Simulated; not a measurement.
Cost and result for the atomization energy of C₇H₁₄O (`C[C@@H]1CCC[C@@H](O)C1`) (22 atoms, 22 bonds).

Cartesian coordinates in Å:
```
C 0.6297 -2.1337 -1.1063
C 0.4588 -0.7069 -0.6154
C 0.9201 -0.5472 0.8293
C 0.7297 0.8760 1.3337
C -0.7163 1.3278 1.1794
C -1.2065 1.1797 -0.2559
O -0.6096 2.1393 -1.1153
C -0.9870 -0.2414 -0.7603
H 1.6703 -2.4597 -1.0294
H 0.0205 -2.8209 -0.5107
H 0.3204 -2.2352 -2.1497
H 1.0941 -0.0637 -1.2435
H 1.9681 -0.8501 0.9221
H 0.3400 -1.2354 1.4591
H 1.3945 1.5523 0.7799
H 1.0375 0.9555 2.3800
H -0.8369 2.3686 1.4910
H -1.3549 0.7186 1.8299
H -2.2746 1.4117 -0.2957
H 0.3388 1.9867 -1.1270
H -1.6326 -0.9210 -0.1893
H -1.3041 -0.3012 -1.8058
```

The species carries charge 0 and has multiplicity 1. The structure was optimised at the PBE0-D4/def2-TZVP level. It is one conformer, not always the lowest. Program: an electronic-structure code. All runs use 2 threads of an AMD EPYC 7R13 on a shared host and a share of an NVIDIA H100 80 GB. Times are those of one run each, without the atoms' runs, and a repeat can differ threefold. Electronic energies, without spin–orbit coupling; frozen cores. CCSD(T)/CBS adds CCSD(T) − MP2 in def2-TZVPP to the MP2 limit, and its time is that of the two runs behind it. T1 = 0.010. B3LYP takes the VWN-RPA correlation (the form of Gaussian; ORCA's B3LYP/G).

CCSD(T)/CBS is a level of theory with its own doubt, some kJ/mol a heavy atom from the limit and from the frozen cores, so smaller differences don't rank the functionals.

```
                             level  functions  wall time  atomization (kJ/mol)  difference from CCSD(T)/CBS  per bond
                PBE0-D4/def2-TZVPP        444      2.4 s                9120.0                         76.5       3.5
                  CCSD(T)/def2-SVP        182      2.7 s                8712.3                       -331.2     -15.1
                BLYP-D4/def2-TZVPP        444      2.8 s                8986.6                        -56.9      -2.6
            LDA (SPW92)/def2-TZVPP        444      2.9 s               10333.7                       1290.2      58.6
              revPBE-D4/def2-TZVPP        444      3.2 s                9034.1                         -9.4      -0.4
               PBE-QIDH/def2-TZVPP        444      3.8 s                9050.3                          6.8       0.3
                 B2PLYP/def2-TZVPP        444        4 s                8944.5                        -99.0      -4.5
                ωB97X-V/def2-TZVPP        444      4.1 s                9060.2                         16.7       0.8
r2SCAN-D4/def2-TZVPP (with forces)        444      4.3 s                9064.9                         21.4       1.0
 B3LYP-D4/def2-TZVPP (with forces)        444      4.7 s                9032.5                        -11.0      -0.5
                    MP2/def2-QZVPP        876       17 s                9086.7                         43.2       2.0
                CCSD(T)/def2-TZVPP        444       39 s                8849.3                       -194.2      -8.8
                 CCSD(T)/CBS(def2)          –       56 s                9043.5                          0.0       0.0
```

Leaving LDA and LC-ωPBE aside and taking each functional with its dispersion term where it has one, the values, not all of them listed here, spread over 416.2 kJ/mol, from BHLYP-D4 to PBE-D4. LDA lies +1153.0 kJ/mol from PBE without D4, its usual overbinding. At CCSD(T), def2-SVP lies −331.2 kJ/mol from the extrapolated value and def2-TZVPP −194.3 kJ/mol: correlation converges slowly with the basis, and small sets miss more of it in the bonded molecule than in its fragments. In def2-TZVPP, CCSD(T) changes the Hartree–Fock value by +2101.7 kJ/mol (the triples alone add +118.0 kJ/mol) and MP2 changes it by +2225.5 kJ/mol; breaking electron pairs costs correlation energy, which Hartree–Fock lacks.
